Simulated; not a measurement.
**Molecular dynamics of Cl$_{2}$FGaH$_{2}$**

The input (input.yaml):

```yaml
crystal:
  periodic: [false, false, false]
  atoms:
    - { symbol: Ga, position_ang: [0.046403, -0.324289, -0.141719] }
    - { symbol: Cl, position_ang: [0.173363, 0.007975, 2.345361] }
    - { symbol: Cl, position_ang: [1.898967, 0.362384, -0.937943] }
    - { symbol: H, position_ang: [-1.375195, 0.009443, -0.615622] }
    - { symbol: F, position_ang: [0.277267, -1.999846, 0.610425] }
    - { symbol: H, position_ang: [0.294095, -1.287967, 1.824197] }
basis:
  gaussian: { orbitals: def2-SVP }
hamiltonian:
  xc: r2scanh
  dispersion: d4
md:
  timestep: 0.5
  n_steps: 200
  ensemble: nve
  temperature: 100.0
  initial_velocities: maxwell_boltzmann
  seed: 6908
```

Launched with:

```bash
$ dft run input.yaml --threads 4 --pin off --max-ram 5120MiB --backend cpu --events-out ev --progress --plain --runs-dir out
```

It starts at the highest image of a converged band, a first-order saddle point between two minima.

Output, in part (one step line in 7, the closing report, with atoms numbered from 0):

```
md step     0: t =     0.00 fs  T =   100.0 K  F+E_penalty+E_count = -80155.71963342 eV  E_kin = 0.051704 eV  conserved = -80155.66792942 eV  (25 SCF iters)
md step     7: t =     3.50 fs  T =    60.6 K  F+E_penalty+E_count = -80155.69910105 eV  E_kin = 0.031329 eV  conserved = -80155.66777187 eV  (23 SCF iters)
md step    14: t =     7.00 fs  T =    55.5 K  F+E_penalty+E_count = -80155.69649789 eV  E_kin = 0.028693 eV  conserved = -80155.66780473 eV  (23 SCF iters)
md step    21: t =    10.50 fs  T =    65.3 K  F+E_penalty+E_count = -80155.70163384 eV  E_kin = 0.033788 eV  conserved = -80155.66784626 eV  (22 SCF iters)
md step    28: t =    14.00 fs  T =    41.1 K  F+E_penalty+E_count = -80155.68905439 eV  E_kin = 0.021262 eV  conserved = -80155.66779269 eV  (22 SCF iters)
md step    35: t =    17.50 fs  T =    45.7 K  F+E_penalty+E_count = -80155.69141305 eV  E_kin = 0.023639 eV  conserved = -80155.66777381 eV  (24 SCF iters)
md step    42: t =    21.00 fs  T =   100.9 K  F+E_penalty+E_count = -80155.71997074 eV  E_kin = 0.052147 eV  conserved = -80155.66782358 eV  (26 SCF iters)
md step    49: t =    24.50 fs  T =   148.5 K  F+E_penalty+E_count = -80155.74460852 eV  E_kin = 0.076798 eV  conserved = -80155.66781030 eV  (30 SCF iters)
md step    56: t =    28.00 fs  T =   193.5 K  F+E_penalty+E_count = -80155.76795252 eV  E_kin = 0.100061 eV  conserved = -80155.66789171 eV  (28 SCF iters)
md step    63: t =    31.50 fs  T =   164.2 K  F+E_penalty+E_count = -80155.75261652 eV  E_kin = 0.084890 eV  conserved = -80155.66772625 eV  (28 SCF iters)
md step    70: t =    35.00 fs  T =   257.9 K  F+E_penalty+E_count = -80155.80140320 eV  E_kin = 0.133352 eV  conserved = -80155.66805166 eV  (29 SCF iters)
md step    77: t =    38.50 fs  T =   290.2 K  F+E_penalty+E_count = -80155.81780908 eV  E_kin = 0.150041 eV  conserved = -80155.66776841 eV  (29 SCF iters)
md step    84: t =    42.00 fs  T =   385.9 K  F+E_penalty+E_count = -80155.86745603 eV  E_kin = 0.199550 eV  conserved = -80155.66790649 eV  (29 SCF iters)
md step    91: t =    45.50 fs  T =   414.1 K  F+E_penalty+E_count = -80155.88201389 eV  E_kin = 0.214129 eV  conserved = -80155.66788531 eV  (28 SCF iters)
md step    98: t =    49.00 fs  T =   476.4 K  F+E_penalty+E_count = -80155.91426719 eV  E_kin = 0.246298 eV  conserved = -80155.66796952 eV  (30 SCF iters)
md step   105: t =    52.50 fs  T =   547.3 K  F+E_penalty+E_count = -80155.95071711 eV  E_kin = 0.282950 eV  conserved = -80155.66776673 eV  (30 SCF iters)
md step   112: t =    56.00 fs  T =   694.6 K  F+E_penalty+E_count = -80156.02735292 eV  E_kin = 0.359145 eV  conserved = -80155.66820804 eV  (28 SCF iters)
md step   119: t =    59.50 fs  T =   697.7 K  F+E_penalty+E_count = -80156.02843457 eV  E_kin = 0.360750 eV  conserved = -80155.66768415 eV  (28 SCF iters)
md step   126: t =    63.00 fs  T =   700.6 K  F+E_penalty+E_count = -80156.02986877 eV  E_kin = 0.362233 eV  conserved = -80155.66763593 eV  (28 SCF iters)
md step   133: t =    66.50 fs  T =   744.1 K  F+E_penalty+E_count = -80156.05324921 eV  E_kin = 0.384717 eV  conserved = -80155.66853177 eV  (28 SCF iters)
md step   140: t =    70.00 fs  T =   733.7 K  F+E_penalty+E_count = -80156.04801500 eV  E_kin = 0.379331 eV  conserved = -80155.66868388 eV  (28 SCF iters)
md step   147: t =    73.50 fs  T =   650.9 K  F+E_penalty+E_count = -80156.00445417 eV  E_kin = 0.336549 eV  conserved = -80155.66790505 eV  (29 SCF iters)
md step   154: t =    77.00 fs  T =   571.1 K  F+E_penalty+E_count = -80155.96261030 eV  E_kin = 0.295261 eV  conserved = -80155.66734979 eV  (23 SCF iters)
md step   161: t =    80.50 fs  T =   525.2 K  F+E_penalty+E_count = -80155.93905497 eV  E_kin = 0.271524 eV  conserved = -80155.66753122 eV  (29 SCF iters)
md step   168: t =    84.00 fs  T =   534.6 K  F+E_penalty+E_count = -80155.94480812 eV  E_kin = 0.276411 eV  conserved = -80155.66839731 eV  (28 SCF iters)
md step   175: t =    87.50 fs  T =   543.4 K  F+E_penalty+E_count = -80155.94958222 eV  E_kin = 0.280955 eV  conserved = -80155.66862739 eV  (25 SCF iters)
md step   182: t =    91.00 fs  T =   522.6 K  F+E_penalty+E_count = -80155.93847414 eV  E_kin = 0.270210 eV  conserved = -80155.66826385 eV  (28 SCF iters)
md step   189: t =    94.50 fs  T =   500.3 K  F+E_penalty+E_count = -80155.92656795 eV  E_kin = 0.258689 eV  conserved = -80155.66787883 eV  (29 SCF iters)
md step   196: t =    98.00 fs  T =   460.1 K  F+E_penalty+E_count = -80155.90528523 eV  E_kin = 0.237873 eV  conserved = -80155.66741192 eV  (23 SCF iters)
md step   200: t =   100.00 fs  T =   523.4 K  F+E_penalty+E_count = -80155.93934010 eV  E_kin = 0.270624 eV  conserved = -80155.66871578 eV  (26 SCF iters)
Total energy: -80155.93934948 eV, -2945.6764394464 hartree
Atom 0 at     0.054836    -0.162774     0.017069 Å, force    -0.429891    -0.413276    -0.249206 eV/Å
Atom 1 at     0.071876     0.169403     2.147148 Å, force     0.076401    -0.189260     0.013359 eV/Å
Atom 2 at     1.877713     0.281959    -0.979092 Å, force     0.201883     0.029711    -0.026583 eV/Å
Atom 3 at    -1.270336    -0.434255    -0.749799 Å, force     0.193584     0.059703     0.157074 eV/Å
Atom 4 at     0.454804    -2.659471     0.503783 Å, force    -0.006904     0.657789     0.307222 eV/Å
Atom 5 at     0.576419    -2.432555     1.403052 Å, force    -0.035074    -0.144668    -0.201867 eV/Å
Dipole moment:    -0.206669    -0.233905     0.159789 e Å
```

All steps were run. The conserved energy stayed within 0.15 meV per atom of its start (net change -0.13 meV per atom), so the integration is sound. The kinetic energy rose, since the run started high on the potential surface and went downhill. It ends in pieces (Cl2GaH + FH), so much of that is their flight and rotation, not heat. A run of 0.1 ps of so small a system gives no equilibrium averages. The orbitals stay closed-shell, which can raise the energy where a bond breaks towards radicals; this wasn't checked here.

Between its relaxed ends the band would form Cl2–H6 and break F5–H6. These pairs go: Cl2–H6 1.40 → 2.75 Å, F5–H6 1.41 → 0.94 Å. In the last frame they stand as before the step (other bonds may differ from the relaxed reactants and products). Also parted: Ga1–F5 1.85 → 2.57 Å. It ends as Cl2GaH + FH. Pairs count as bonded within 1.25 times the sum of covalent radii (0.12 Å more for H–H).

Last frame:

```xyz
6
Properties=species:S:1:pos:R:3
Ga 0.055 -0.163 0.017
Cl 0.072 0.169 2.147
Cl 1.878 0.282 -0.979
H -1.270 -0.434 -0.750
F 0.455 -2.659 0.504
H 0.576 -2.433 1.403
```

Time of the run: 6.4 min on 4 threads of Arm Neoverse V1, on a shared host, peak memory 0.23 GiB.
